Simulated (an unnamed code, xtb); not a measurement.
CH4BrGaSi: where a starting geometry ends

The starting geometry of this gas-phase singlet was built from a drawn formula by distance geometry; its bonds are those of `[SiH2]=[C]([GaH2])Br`.

| atom | x (Å) | y (Å) | z (Å) |
| --- | --- | --- | --- |
| C | -0.5254 | 1.0857 | 1.0686 |
| Br | -1.6448 | 1.3050 | 2.5100 |
| Ga | -0.1995 | 2.5189 | -0.4244 |
| Si | 0.4001 | -0.3178 | 0.7856 |
| H | 0.3224 | -1.4967 | 1.6916 |
| H | 0.5523 | -0.6713 | -0.6620 |
| H | 0.9972 | 3.3517 | -0.0537 |
| H | -1.6138 | 2.4796 | -1.0034 |

Task: Predict what it relaxes into with r2SCAN-D4/def2-SVP.

Result: It keeps its bonds, and is `[SiH2]=[C]([GaH2])Br`.

The energy falls by 1.18 eV over 16 steps:

```tsv
step	E − E(last) (eV)
1	1.184
3	0.314
4	0.265
6	0.218
8	0.191
9	0.165
11	0.088
13	0.012
14	0.001
16	0.000
```

Final geometry (Å):

```xyz
8

C    -0.6856    0.9766    0.9451
Br   -2.1192    0.9900    2.2059
Ga   -0.4417    2.4977   -0.2336
Si    0.3930   -0.3792    0.8411
H     0.3079   -1.6022    1.6825
H     1.4946   -0.3463   -0.1522
H     0.7575    2.4104   -1.2349
H    -1.4180    3.7081   -0.1417
```

From the same start GFN2-xTB ends elsewhere, differing in Br2–Ga3 (2.50 against 3.32 Å here).

No frequencies were run, so the end isn't proven a minimum. Run with the unnamed code, 56 s on 2 threads of AMD EPYC 7R43 64-Core Processor (Zen 3) (shared host).
